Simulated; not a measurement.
Values are calculated unless marked as measured or tabulated.
All-electron atom: Cm in [Rn] 5f6 6d2 7s2 (not the ground configuration).

Level of theory: Dirac Kohn-Sham, PBEsol, spin-unpolarised, spherical densities, finite nucleus; open shells fill j = l - 1/2 first; Fermi nuclear charge, rms radius 5.8153 fm (a radial shooting solver on a logarithmic mesh with Libxc functionals).

Energy parts (eV):
part                       energy
total                  -852583.52
kinetic                1067948.96
electron-nucleus      -2222124.69
Hartree                 315478.68
exchange-correlation    -13886.46

Orbitals (lengths in bohr, moments of r in powers of bohr):
orbital  occ.  eigenvalue (eV)      <r>
1s1/2       2        -128325.2  0.01281
2s1/2       2        -24369.23  0.05292
2p1/2       2        -23565.89  0.04255
2p3/2       4        -18829.37  0.05334
3s1/2       2        -6241.367   0.1380
3p1/2       2        -5867.860   0.1292
3p3/2       4        -4764.457   0.1486
3d3/2       4        -4169.505   0.1278
3d5/2       6        -3951.092   0.1334
4s1/2       2        -1634.789   0.2988
4p1/2       2        -1462.875   0.2962
4p3/2       4        -1168.905   0.3338
4d3/2       4        -894.6867   0.3287
4d5/2       6        -841.4054   0.3398
4f5/2       6        -480.2636   0.3250
4f7/2       8        -465.8751   0.3303
5s1/2       2        -375.6863   0.6139
5p1/2       2        -306.4228   0.6348
5p3/2       4        -232.9638   0.7142
5d3/2       4        -130.9139   0.7879
5d5/2       6        -119.9007   0.8152
5f5/2       6         -10.5395    1.174
5f7/2       0          -9.0678    1.208
6s1/2       2         -58.2522    1.337
6p1/2       2         -37.3773    1.482
6p3/2       4         -24.9898    1.728
6d3/2       2          -3.1412    2.800
6d5/2       0          -2.4414    3.027
7s1/2       2          -4.8460    3.695

The highest occupied level is 6d3/2 at -3.141 eV. The configuration is held as typed, so some empty levels lie below it. Summed over all electrons, <r^2> = 97.93 bohr^2, which gives a Langevin (diamagnetic) susceptibility term of -77.6 x 10^-6 cm^3/mol. The electron density at the nucleus is 8.659e+06 e/bohr^3. The density falls to 0.001 e/bohr^3 at r = 5.18 bohr.

Run time: the run behind this needed 0.16 s on one thread (processor not recorded).
